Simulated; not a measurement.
C$_{2}$H$_{3}$O$_{3}$, charge -1, singlet, at a GFN2-xTB geometry (a state made from the parent by changing its charge) (a gas-phase anion, which may not be bound at this level); RPA/cc-pVDZ.

Input for the program:
Input:
```yaml
crystal:
  periodic: [false, false, false]
  atoms:
    - {symbol: C, position_ang: [-1.76589659, -0.11200047, -0.02743657]}
    - {symbol: O, position_ang: [-0.53735807, -0.74233537, -0.16976307]}
    - {symbol: C, position_ang: [0.66761693, 0.10054869, 0.02363803]}
    - {symbol: O, position_ang: [1.68793855, -0.54610880, -0.12263381]}
    - {symbol: O, position_ang: [0.45977678, 1.27447752, 0.29095665]}
    - {symbol: H, position_ang: [-1.60536946, 0.94715191, 0.21412266]}
    - {symbol: H, position_ang: [-2.34484808, -0.58188131, 0.78119396]}
    - {symbol: H, position_ang: [-2.34296257, -0.18482680, -0.96100357]}
basis:
  gaussian:
    orbitals: cc-pVDZ
total_charge: -1
magnetization: {spin_polarized: false}
correlation: {method: rpa}
```

The log (banner, timings and long lists left out):

```
Functional definition: HF
774 factors; integrals over basis functions are off by at most 1.3e-3 eV
mean field evaluation 1: about -8217.2397 eV, gradient 4.3e1 eV
mean field evaluation 2: about -8217.4315 eV, gradient 4.3e1 eV
mean field evaluation 4: about -8221.0769 eV, gradient 3.6e0 eV
mean field evaluation 8: about -8221.1236 eV, gradient 1.2e-1 eV
mean field -8221.12368867 eV, -302.1207230807 hartree, gradient 1.8e-6 eV, S^2 0.000000; 0 other end points of the search recorded, 0 dependent functions left out
5 core orbitals not correlated
reference -8221.12368867 eV, -302.1207230807 hartree; 15, 15 occupied and 65, 65 virtual orbitals, 774 factors
Total energy: -8245.24699535 eV, -303.0072382500 hartree
```
